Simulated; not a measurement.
Species: Md+. Configuration: [Rn] 5f13 7s1. Method: Dirac Kohn-Sham, exchange-only B88, spin-unpolarised, spherical densities, finite nucleus; open shells fill j = l - 1/2 first; Fermi nuclear charge, rms radius 5.89 fm (estimated from 0.836 A^(1/3) + 0.57 fm); computed with a radial shooting solver on a logarithmic mesh with Libxc functionals.

Unscreened Slater integrals over Kohn-Sham orbitals (hartree). Large and small components are both included.

\begin{tabular}{lr}
integral & value \\ \hline
F0(7s1/2,7s1/2) & 0.25706 \\
F0(7s1/2,5f7/2) & 0.32643 \\
G3(7s1/2,5f7/2) & 0.018044 \\
F0(7s1/2,5f5/2) & 0.32752 \\
G3(7s1/2,5f5/2) & 0.016320 \\
F0(7s1/2,6p3/2) & 0.31466 \\
G1(7s1/2,6p3/2) & 0.042179 \\
F0(5f7/2,5f7/2) & 0.82549 \\
F2(5f7/2,5f7/2) & 0.40096 \\
F4(5f7/2,5f7/2) & 0.25973 \\
F6(5f7/2,5f7/2) & 0.19009 \\
F0(5f7/2,5f5/2) & 0.84182 \\
F2(5f7/2,5f5/2) & 0.40992 \\
F4(5f7/2,5f5/2) & 0.26590 \\
G2(5f7/2,5f5/2) & 0.40916 \\
G4(5f7/2,5f5/2) & 0.26551 \\
G6(5f7/2,5f5/2) & 0.19447 \\
F0(5f7/2,6p3/2) & 0.61953 \\
F2(5f7/2,6p3/2) & 0.25750 \\
G2(5f7/2,6p3/2) & 0.16196 \\
G4(5f7/2,6p3/2) & 0.11884 \\
F0(5f5/2,5f5/2) & 0.85897 \\
F2(5f5/2,5f5/2) & 0.41982 \\
F4(5f5/2,5f5/2) & 0.27280 \\
F0(5f5/2,6p3/2) & 0.62613 \\
F2(5f5/2,6p3/2) & 0.25469 \\
G2(5f5/2,6p3/2) & 0.15322 \\
G4(5f5/2,6p3/2) & 0.11353 \\
F0(6p3/2,6p3/2) & 0.53876 \\
F2(6p3/2,6p3/2) & 0.29208 \\
\end{tabular}

Cost: the run behind this took 0.19 s of wall time on one thread (processor not recorded).
